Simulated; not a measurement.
Reactions of GeH9NSi2, SMILES `[SiH3][SiH2][NH][GeH3]`.

Gas-phase electronic energies from the program, PBE0-D4/def2-TZVP geometries. CCSD(T)/CBS is the MP2 limit (def2-TZVPP, def2-QZVPP) plus CCSD(T) − MP2 in def2-TZVPP, frozen cores. This one scheme is used for every species. DFT in def2-TZVPP. For Ge, Se outer-core shells are correlated without core-valence functions, which leaves a few kJ/mol of doubt a bond. Scalar relativity is left out up to krypton. Each species was taken in one conformer, which may not be the lowest.

| reaction | r2SCAN-D4 (kJ/mol) | B2PLYP (kJ/mol) | HF/CBS(def2) (kJ/mol) | PBE0-D4 (kJ/mol) | CCSD(T)/CBS(def2) (kJ/mol) |
| --- | --- | --- | --- | --- | --- |
| `[SiH3][SiH2][NH][GeH3]` + `B[SeH]` → `B[Se][SiH2][SiH3]` + `[NH2][GeH3]` | -10 | -4 | 4 | -14 | -9 |
| `[SiH3][SiH2][NH][GeH3]` + HCl → `Cl[SiH2][NH][GeH3]` + SiH₄ | -117 | -123 | -137 | -109 | -119 |
| `[SiH3][SiH2][NH][GeH3]` + `F[SiH]([SiH3])Cl` → `F[Si]([SiH3])([SiH3])Cl` + `[SiH3][NH][GeH3]` | -1 | 0 | 1 | -1 | 0 |
| `[SiH3][SiH2][NH][GeH3]` → `[SiH3][NH][GeH3]` + `[SiH2]` | 259 | 227 | 206 | 255 | 234 |
| `[SiH3][SiH2][NH][GeH3]` + H₂S → `[SH][GeH3]` + `N[SiH2][SiH3]` | -39 | -35 | -34 | -40 | -31 |
| `[SiH3][SiH2][NH][GeH3]` + `N=CO` → `N=C(O)[SiH2][SiH3]` + `[NH2][GeH3]` | 57 | 61 | 76 | 57 | 61 |
| `[SiH3][SiH2][NH][GeH3]` + `BN` → `B[NH][GeH3]` + `N[SiH2][SiH3]` | 12 | 11 | 10 | 13 | 11 |
| `[SiH3][SiH2][NH][GeH3]` + `OBF` → `FB[O][GeH3]` + `N[SiH2][SiH3]` | -18 | -19 | -26 | -13 | -13 |
| `[SiH3][SiH2][NH][GeH3]` → `N[SiH2][SiH3]` + `[GeH2]` | 189 | 170 | 156 | 182 | 180 |
| `[SiH3][SiH2][NH][GeH3]` + CH₄ → `C[SiH2][NH][GeH3]` + SiH₄ | 4 | -3 | -11 | 8 | -1 |

Largest T1 diagnostic: 0.015, for `N=C(O)[SiH2][SiH3]`.

Wall times of runs on species here (2 to 13 atoms): PBE0-D4/def2-TZVPP single point (23 runs), 0.2 to 7.5 s each; PBE0-D4/def2-TZVP vibrational analysis (21 runs), 0.9 s to 2.9 min each. They ran on 2 to 4 threads of various AMD EPYC, Arm Neoverse and Intel Xeon processors (where recorded). Some hosts were shared with other jobs. The program was a development build.
